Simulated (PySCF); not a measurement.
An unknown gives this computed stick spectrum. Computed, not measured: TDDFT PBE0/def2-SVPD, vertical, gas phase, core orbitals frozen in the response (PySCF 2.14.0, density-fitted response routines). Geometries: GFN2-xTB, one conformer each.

```json
{"state": "S1", "E (eV)": "7.15", "f": "0.0008", "main configurations (H = HOMO, L = LUMO)": "H→L (77%), H→L+1 (15%)"}
{"state": "S2", "E (eV)": "7.31", "f": "0.0008", "main configurations (H = HOMO, L = LUMO)": "H-1→L (74%), H-1→L+1 (16%)"}
{"state": "S3", "E (eV)": "7.69", "f": "0.065", "main configurations (H = HOMO, L = LUMO)": "H→L+1 (44%), H-2→L (37%), H→L (13%)"}
{"state": "S4", "E (eV)": "7.76", "f": "0.0059", "main configurations (H = HOMO, L = LUMO)": "H-2→L (56%), H→L+1 (33%)"}
{"state": "S5", "E (eV)": "7.86", "f": "0.0091", "main configurations (H = HOMO, L = LUMO)": "H-1→L+1 (72%), H-1→L (18%)"}
{"state": "S6", "E (eV)": "8.21", "f": "0.015", "main configurations (H = HOMO, L = LUMO)": "H→L+2 (52%), H→L+4 (16%), H-2→L+1 (10%)"}
{"state": "S7", "E (eV)": "8.26", "f": "0.0030", "main configurations (H = HOMO, L = LUMO)": "H-2→L+1 (76%), H→L+2 (13%)"}
{"state": "S8", "E (eV)": "8.36", "f": "0.025", "main configurations (H = HOMO, L = LUMO)": "H→L+4 (31%), H→L+5 (26%), H-3→L (17%)"}
```

Triplets computed (Tamm–Dancoff): 6.61, 6.69, 7.33 eV.

Task: Which candidate is it? All have the formula C5H11ClSi.
A. `[SiH2](C(C)C)/C=C/Cl`
B. `[SiH3]C/C=C/CCCl`
C. `[SiH3][C@@H]1CCC[C@H]1Cl`
D. `[SiH3]C/C=C\CCCl`

Result: C. Its S1, at 7.15 eV, is the highest among the candidates; the nearest of the others has S1 at 6.29 eV. S1 is HOMO→LUMO (77%), HOMO→LUMO+1 (15%). Löwdin shares by element: HOMO chlorine 59%, carbon 27% or more; LUMO carbon 16% or more, chlorine 16%, silicon 13% (atoms not listed hold the other 55%). At the same level the other candidates give, for their lowest levels:
- `[SiH3]C/C=C/CCCl`: 6.29 eV (f 0.413); 6.46 eV (f 0.109); 6.94 eV (f 0.022); 7.03 eV (f 0.003); 7.07 eV (f 0.001); T1 4.18 eV; HOMO -7.14, LUMO -0.19 eV
- `[SiH3]C/C=C\CCCl`: 6.28 eV (f 0.171); 6.42 eV (f 0.211); 6.93 eV (f 0.058); 7.04 eV (f 0.034); 7.07 eV (f 0.001); T1 4.19 eV; HOMO -7.13, LUMO -0.15 eV
- `CC(C)[SiH2]/C=C/Cl`: 6.09 eV (f 0.310); 6.56 eV (f 0.039); 6.70 eV (f 0.001); 6.79 eV (f 0.029); 7.06 eV (f 0.003); T1 4.04 eV; HOMO -7.51, LUMO -0.72 eV

Without π bonds the low states are Rydberg-like; a valence basis with one diffuse set may place them up to an eV too high.

Timing: 4 timed runs behind this (TDDFT PBE0/def2-SVPD; inputs of 18 atoms) took 45 s to 1.7 min of wall time each, on one thread of Arm Neoverse N1 or Arm Neoverse V2. The hosts were shared, so the times are rough.
